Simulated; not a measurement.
```yaml
crystal:
  periodic: [false, false, false]
  atoms:
    - {symbol: Si, position_ang: [-0.601889, 0.309899, -0.431328]}
    - {symbol: S, position_ang: [-0.651626, -0.214561, 1.539130]}
    - {symbol: C, position_ang: [-1.789348, -1.302347, 2.379681]}
    - {symbol: C, position_ang: [-1.804021, 1.713114, 2.369706]}
    - {symbol: H, position_ang: [-2.744018, -1.302571, 1.442270]}
    - {symbol: H, position_ang: [-1.986942, -1.652846, 3.218402]}
    - {symbol: H, position_ang: [-1.221242, -2.160888, 1.949148]}
    - {symbol: H, position_ang: [-2.637133, 1.086726, 1.462422]}
    - {symbol: H, position_ang: [-1.760622, 1.322910, 3.449803]}
    - {symbol: H, position_ang: [-0.900273, 1.965111, 2.235473]}
    - {symbol: F, position_ang: [-0.392973, 0.115097, -2.367664]}
    - {symbol: S, position_ang: [1.897269, 0.313973, -0.589128]}
    - {symbol: C, position_ang: [2.374065, 1.311245, -1.532173]}
    - {symbol: C, position_ang: [2.267467, -1.548499, -1.798543]}
    - {symbol: H, position_ang: [1.502552, 1.108035, -2.444587]}
    - {symbol: H, position_ang: [3.118887, 1.337720, -1.721774]}
    - {symbol: H, position_ang: [1.995553, 2.056416, -0.953836]}
    - {symbol: H, position_ang: [1.647507, -1.404773, -2.787642]}
    - {symbol: H, position_ang: [3.340600, -1.424817, -2.238673]}
    - {symbol: H, position_ang: [2.037658, -2.684389, -1.415058]}
    - {symbol: F, position_ang: [-2.219265, 0.026939, -0.316530]}
    - {symbol: F, position_ang: [-0.670851, 1.740611, -0.321584]}
    - {symbol: F, position_ang: [-0.068563, -1.499861, -0.587503]}
basis:
  gaussian: {orbitals: 6-31G}
magnetization: {spin_polarized: true, initial_magnetization: 0}
hamiltonian: {xc: {name: SVWN5}}
scf: {omitted_lower_state_checks: [starts]}
output: {forces: true}
```

```sh
$ dft run in.yaml --threads 4 --pin off --events-out ev --progress --plain --max-ram 6963MiB
```

Shortened log:

```
Functional definition: SVWN5
2143 factors; their error is unknown
mean field evaluation 1: about -44498.7727 eV, gradient 7.5e1 eV
mean field evaluation 2: about -44430.6404 eV, gradient 1.4e2 eV
mean field evaluation 4: about -44522.0565 eV, gradient 1.2e1 eV
mean field evaluation 8: about -44522.8482 eV, gradient 5.7e-1 eV
mean field evaluation 16: about -44522.6965 eV, gradient 1.9e-3 eV
mean field -44522.69648920 eV, -1636.1789174104 hartree, gradient 3.2e-5 eV, S^2 0.000000; 0 other end points of the search recorded, 0 dependent functions left out
reference -44522.69652727 eV, -1636.1789188097 hartree; 59, 59 occupied and 76, 76 virtual orbitals, 2143 factors
Total energy: -44522.69652727 eV, -1636.1789188097 hartree
Atom 0 at    -0.601889     0.309899    -0.431328 Å, force     2.886702   -15.837354    -9.521674 eV/Å
Atom 1 at    -0.651626    -0.214561     1.539130 Å, force     2.516967     2.249913     8.485784 eV/Å
Atom 2 at    -1.789348    -1.302347     2.379681 Å, force    -0.624635    -0.275334   -14.884858 eV/Å
Atom 3 at    -1.804021     1.713114     2.369706 Å, force    -7.599526    -7.688639    -0.204798 eV/Å
Atom 4 at    -2.744018    -1.302571     1.442270 Å, force     1.969694    -0.094518     3.350861 eV/Å
Atom 5 at    -1.986942    -1.652846     3.218402 Å, force    -1.834389    -1.371683     9.357664 eV/Å
Atom 6 at    -1.221242    -2.160888     1.949148 Å, force    -0.635931    -1.053195     0.100770 eV/Å
Atom 7 at    -2.637133     1.086726     1.462422 Å, force     2.262263     2.987995     2.737782 eV/Å
Atom 8 at    -1.760622     1.322910     3.449803 Å, force    -1.226492     0.329345    -0.999022 eV/Å
Atom 9 at    -0.900273     1.965111     2.235473 Å, force     7.190838     4.240942    -2.416484 eV/Å
Atom 10 at    -0.392973     0.115097    -2.367664 Å, force    -0.135505     1.129748     2.754279 eV/Å
Atom 11 at     1.897269     0.313973    -0.589128 Å, force    -4.359784   -18.341321    12.493473 eV/Å
Atom 12 at     2.374065     1.311245    -1.532173 Å, force   -27.360797     7.186242    -6.413605 eV/Å
Atom 13 at     2.267467    -1.548499    -1.798543 Å, force    -0.203013    -0.548580    -1.685773 eV/Å
Atom 14 at     1.502552     1.108035    -2.444587 Å, force     2.519110     1.808043     0.730263 eV/Å
Atom 15 at     3.118887     1.337720    -1.721774 Å, force    29.966672     1.782610    -8.298949 eV/Å
Atom 16 at     1.995553     2.056416    -0.953836 Å, force    -0.452606     5.048724     0.178288 eV/Å
Atom 17 at     1.647507    -1.404773    -2.787642 Å, force     0.081784     0.253541     2.034409 eV/Å
Atom 18 at     3.340600    -1.424817    -2.238673 Å, force    -0.997087    -0.011911     1.476918 eV/Å
Atom 19 at     2.037658    -2.684389    -1.415058 Å, force     0.495347     3.135676    -0.137008 eV/Å
Atom 20 at    -2.219265     0.026939    -0.316530 Å, force    -3.411205    -0.401731    -1.084858 eV/Å
Atom 21 at    -0.670851     1.740611    -0.321584 Å, force    -0.014080    14.243288     0.994148 eV/Å
Atom 22 at    -0.068563    -1.499861    -0.587503 Å, force    -1.034326     1.228199     0.952391 eV/Å
Dipole moment:     0.495551     0.032901     0.920961 e Å
Checks for a lower state left out: starts
```

Run time 3.1 s (4 threads of Arm Neoverse V2 on a shared host).
